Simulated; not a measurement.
Ionisation ladder of fermium, from Fm LXXXIX to Fm C. Each ion is in the ground configuration listed by NIST, and IE = E(next ion) - E(this ion), with E = 0 for the bare nucleus. Calculated with a radial shooting solver on a logarithmic mesh with Libxc functionals: scalar-relativistic Kohn-Sham, LDA (Slater exchange, VWN5 correlation), spin-polarised, spherical densities, finite nucleus; open shells are filled with parallel spins first (spin-orbit coupling, left out, can overturn this in heavy ions); Fermi nuclear charge, rms radius 5.89 fm (estimated from 0.836 A^(1/3) + 0.57 fm).

species	configuration	E (hartree)	IE, Delta-SCF (eV)	IE, NIST (eV)	kind	error (eV)
Fm LXXXIX	[Ne] 3s2	-23112.9882	14895.1	14800	theory	+95.1
Fm XC	[Ne] 3s1	-22565.6020	15096.4	15000	theory	+96.4
Fm XCI	[Ne]	-22010.8214	31805	30300	theory	+1505.4
Fm XCII	[He] 2s2 2p5	-20841.9952	32284	30800	theory	+1483.7
Fm XCIII	[He] 2s2 2p4	-19655.5922	32753	31300	theory	+1452.5
Fm XCIV	[He] 2s2 2p3	-18451.9597	33383	31800	theory	+1583.2
Fm XCV	[He] 2s2 2p2	-17225.1490	33872	38400	theory	-4527.6
Fm XCVI	[He] 2s2 2p1	-15980.3601	34352	39100	theory	-4748.1
Fm XCVII	[He] 2s2	-14717.9526	40067	40000	theory	+67.1
Fm XCVIII	[He] 2s1	-13245.5157	40583	40482	theory	+101.3
Fm XCIX	[He]	-11754.1000	158821	158171	theory	+650.4
Fm C	1s1	-5917.5221	161024	160808	theory	+216.0

Reference values: NIST Atomic Spectra Database (exp. = measured, semi-emp. = semi-empirical, theory = theoretical value adopted there). Errors are taken from the NIST values before rounding. The ionisation energy per charge of the ion left behind rises most, in proportion, at Fm XCIX ([He]), from 414.12 to 1604.3 eV. Open shells are spherical and high-spin; term and fine-structure splittings are not resolved. Spin-orbit splitting is averaged out at the scalar-relativistic level.

Timing: 12 timed runs behind this needed 0.03 to 0.09 s of wall time each (median 0.07 s), on one thread (processor not recorded).
